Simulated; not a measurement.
Values are calculated unless marked as measured or tabulated.
Q: All-electron atom: Ra37+ in [Kr] 4d10 4f5. Code: a radial shooting solver on a logarithmic mesh with Libxc functionals. Model: Dirac Kohn-Sham, PBE, spin-unpolarised, spherical densities, finite nucleus; open shells fill j = l - 1/2 first; Fermi nuclear charge, rms radius 5.7211 fm. Some entries of the table are withheld. Estimate them.

orbital,occ.,eigenvalue (hartree),<r> (bohr),<1/r> (bohr^-1)
1s1/2,2,-3870.672,0.01457,113.4
2s1/2,2,-753.2859,0.06046,28.42
2p1/2,2,-727.7719,0.04921,(1)
2p3/2,4,-614.7458,0.05889,(2)
3s1/2,2,-225.5000,0.1567,10.43
3p1/2,2,-213.8870,0.1475,10.34
3p3/2,4,-187.9335,0.1646,8.570
3d3/2,4,(3),0.1423,8.460
3d5/2,6,(4),0.1475,8.089
4s1/2,2,-90.22708,0.3299,4.674
4p1/2,2,-85.03692,0.3270,4.583
4p3/2,4,-77.58926,0.3562,3.986
4d3/2,4,-69.25940,0.3478,3.843
4d5/2,6,-67.78101,0.3560,3.717
4f5/2,5,-57.33447,(5),3.511
4f7/2,0,-56.91550,(6),3.466

A: 
(1) 2p1/2 <1/r> (bohr^-1): 28.39
(2) 2p3/2 <1/r> (bohr^-1): 21.65
(3) 3d3/2 eigenvalue (hartree): -169.1657
(4) 3d5/2 eigenvalue (hartree): -163.7769
(5) 4f5/2 <r> (bohr): 0.3311
(6) 4f7/2 <r> (bohr): 0.3347

Timing: the calculation behind this took 0.17 s (wall time) on one thread (processor not recorded).
